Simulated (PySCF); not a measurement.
Input of a run (PBE0-D3(BJ)/def2-SVP geometry optimisation, gas phase (PySCF 2.14.0)), started from GFN2-xTB:
```
{"job": {"xc": "PBE0", "basis": "def2-SVP", "d3": "d3bj", "grid": 1, "shake": 0.01, "kind": "geom"}, "charge": 0, "multiplicity": 1}
C      2.151020    -0.325120    -0.532550
Si     0.620030    -0.346550     0.614550
C     -0.946560    -1.170510    -0.167520
Si    -1.848120     0.496960    -0.202730
C     -0.371340     1.295820     0.648920
H      2.543920    -1.287390    -0.675240
H      1.871180     0.082650    -1.515590
H      2.930490     0.339700    -0.140540
H      1.008570    -0.860420     1.955710
H     -1.389270    -1.926220     0.482000
H     -0.779560    -1.634460    -1.120830
H     -3.113050     0.514740     0.591500
H     -2.175470     1.012580    -1.558120
H     -0.592030     1.670530     1.668820
H      0.074850     2.120320     0.117030
```

Output (energies in Eh, forces in Eh/bohr):
```
step   0  E = -698.68177054  max force = 0.036983
step   1  E = -698.68722690  max force = 0.007996
step   2  E = -698.68799457  max force = 0.002112
step   3  E = -698.68806967  max force = 0.001038
step   4  E = -698.68808429  max force = 0.000320
optimisation converged
```

Q: Summarise the run.

A: The energy falls by 0.172 eV over 5 energy and gradient evaluations, the largest force component goes from 0.0370 to 3.2e-04 Eh/bohr, and the atoms move by 0.075 Å rms after alignment. The bond that changes most is C1–H6 (Si-methyl carbon to methyl hydrogen), which lengthens by 0.052 Å. Bonds longer at the end by more than 0.005 Å: 8 of 15; shorter: 4. Among the angles that change most is C3–Si2–C5, from 87.3° to 91.7°. The energy never rose by more than 1e-6 Eh on the way. The first step brought 86 % of the lowering.

Q: What are the final bond lengths?

A: C1–Si2 1.876 Å, Si2–C3 1.909 Å, C3–Si4 1.904 Å, Si4–C5 1.904 Å, Si2–C5 1.908 Å, C1–H6 1.101 Å, C1–H7 1.102 Å, C1–H8 1.101 Å, Si2–H9 1.499 Å, C3–H10 1.101 Å, C3–H11 1.101 Å, Si4–H12 1.497 Å, Si4–H13 1.497 Å, C5–H14 1.101 Å, C5–H15 1.101 Å. Numbering counts from 1 in the input's order; the species is `[SiH2]1C[SiH](C1)C`.

The run used 128 basis functions and 32 SCF cycles in all. The run took 56 s of wall time on one thread, Arm Neoverse N1 (aarch64), shared host with 64 logical CPUs at a one-minute load of 60, and the process peaked at 0.51 GiB of memory.

Not checked by PBE0-D3(BJ)/def2-SVP frequencies.
